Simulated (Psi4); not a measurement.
The Psi4 input for cyclopentasilane, at a GFN2-xTB geometry whose ring is almost planar (the free molecule's ring is puckered):
```
memory 2 GB

molecule {
0 1
  Si    0.89417552    1.27504538    1.23383194
  Si    1.84705489   -0.65518290    0.32696139
  Si    0.23760211   -1.69522418   -1.00879286
  Si   -1.70023993   -0.39230054   -0.95029712
  Si   -1.27859856    1.46770474    0.39832196
  H     0.89674347    1.22968577    2.70132679
  H     1.69637423    2.46618182    0.93006335
  H     2.33852119   -1.55641725    1.37625952
  H     3.05646552   -0.34046095   -0.44354549
  H    -0.02599594   -3.06728188   -0.55816686
  H     0.71891426   -1.87649521   -2.38377269
  H    -2.84572076   -1.16314357   -0.45121847
  H    -2.12116492    0.00564146   -2.29909414
  H    -1.45003107    2.71786551   -0.35222064
  H    -2.26402256    1.58382923    1.48001450
}

set basis 6-31g*
set scf_type pk
set puream true
set d_convergence 1e-8
set dft_radial_points 99
set dft_spherical_points 590

energy('wb97x')
print_variables()
```

### Question
What dipole moment does Psi4 with WB97X/6-31G* give?

### Answer
0.00 D

### Question
What is the computed number of basis functions (WB97X/6-31G*)?

### Answer
110

### Question
What is the computed nuclear repulsion energy (WB97X/6-31G*)?

### Answer
493.0450 Eh

### Question
Estimate the total energy that WB97X/6-31G* returns for this input.

### Answer
-1453.358814 Ha
